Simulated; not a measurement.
Reactions of BFH$_{7}$NSi$_{2}$, SMILES `B[SiH2]N[SiH2]F`.

Isolated molecules relaxed with PBE0-D4/def2-TZVP; ΔE leaves out vibrations. CCSD(T)/CBS adds triple-zeta CCSD(T) − MP2 to the extrapolated MP2 energy (def2 sets, frozen cores). This one scheme is used for every species. Functionals use def2-TZVPP. def2 core potentials past Kr. For Sn, Te outer-core shells are correlated without core-valence functions, which leaves a few kJ/mol of doubt a bond. Each species was taken in one conformer, which may not be the lowest. Close contacts that the SMILES don't draw, and that count in the energies: Cl···Al 2.53 Å in `[AlH2][SiH2][SiH2]Cl`; Cl···B 2.10 Å in `B[SiH2][SiH2][SiH2]Cl`.

```csv
reaction,CCSD(T)/CBS(def2) (kcal/mol)
`B[SiH2]N[SiH2]F` + `C[SiH](Cl)[SnH3]` → `B[SiH](Cl)[SnH3]` + `C[SiH2]N[SiH2]F`,-4.3
`B[SiH2]N[SiH2]F` + `[AlH2][SiH2][SiH2]Cl` → `B[SiH2][SiH2][SiH2]Cl` + `F[SiH2][NH][AlH2]`,?
`B[SiH2]N[SiH2]F` + H₂Te → `F[SiH2][TeH]` + `B[SiH2]N`,3.7
`B[SiH2]N[SiH2]F` + H₂Te → `B[TeH]` + `F[SiH2]N[SiH3]`,-26.9
`B[SiH2]N[SiH2]F` + `F[SiH3]` → `F[SiH2]N[SiH3]` + `B[SiH2]F`,-1.2
`B[SiH2]N[SiH2]F` + `N=C[SiH3]` → `B[SiH2]C=N` + `F[SiH2]N[SiH3]`,-2.4
`B[SiH2]N[SiH2]F` + `CBS` → `BSBC` + `F[SiH2]N[SiH3]`,?
`B[SiH2]N[SiH2]F` + `C[SiH](C)O[SiH3]` → `BO[SiH](C)C` + `F[SiH2]N[SiH2][SiH3]`,-14.8
`B[SiH2]N[SiH2]F` + `O[SiH]([SiH3])Cl` → `BO[SiH]([SiH3])Cl` + `F[SiH2]N[SiH3]`,-39.1
`B[SiH2]N[SiH2]F` + `OC[SiH2]Cl` → `BOC[SiH2]Cl` + `F[SiH2]N[SiH3]`,?
```

Task: Fill in the missing values. (Best estimate.)

Result: The calculation gave: `B[SiH2]N[SiH2]F` + `[AlH2][SiH2][SiH2]Cl` → `B[SiH2][SiH2][SiH2]Cl` + `F[SiH2][NH][AlH2]`: -14.4 kcal/mol; `B[SiH2]N[SiH2]F` + `CBS` → `BSBC` + `F[SiH2]N[SiH3]`: -24.7 kcal/mol; `B[SiH2]N[SiH2]F` + `OC[SiH2]Cl` → `BOC[SiH2]Cl` + `F[SiH2]N[SiH3]`: -42.7 kcal/mol.

Largest T1 diagnostic: 0.015, for `B[TeH]`.

Wall-clock times of runs on species here (3 to 15 atoms): PBE0-D4/def2-TZVPP single point (25 runs), 0.25 to 7 s each on 2 to 4 threads, plus one NVIDIA H100 GPU for one of the runs; PBE0-D4/def2-TZVP vibrational analysis (19 runs), 1.5 s to 4.8 min each on 2 to 4 threads, plus one NVIDIA H100 GPU for one of the runs. They ran on various AMD EPYC, Arm Neoverse and Intel Xeon processors (where recorded). Some hosts and some GPUs were shared with other jobs. The program was a development build.
